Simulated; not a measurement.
Harmonic frequencies (cm⁻¹) at PBE0-D4/def2-TZVP from the program: 127, 210, 277, 379, 443, 658, 695, 813, 932, 951, 1017, 1132, 1173, 1289, 1335, 1368, 1614, 3082, 3111, 3206, 3863.

Each molecule was computed in one conformer, which needn't be the lowest.

Which molecule is it?
A. `OC1CB1F`
B. `CB(F)C=O`
C. `OC1(F)BC1`
D. `B/C=C(/O)F`

A.

Wall times of runs on species here: PBE0-D4/def2-TZVP vibrational analysis (4 runs), 1.7 to 5.3 min each. They ran on 2 threads of various AMD EPYC, Arm Neoverse and Intel Xeon processors. Shared hosts; development build.
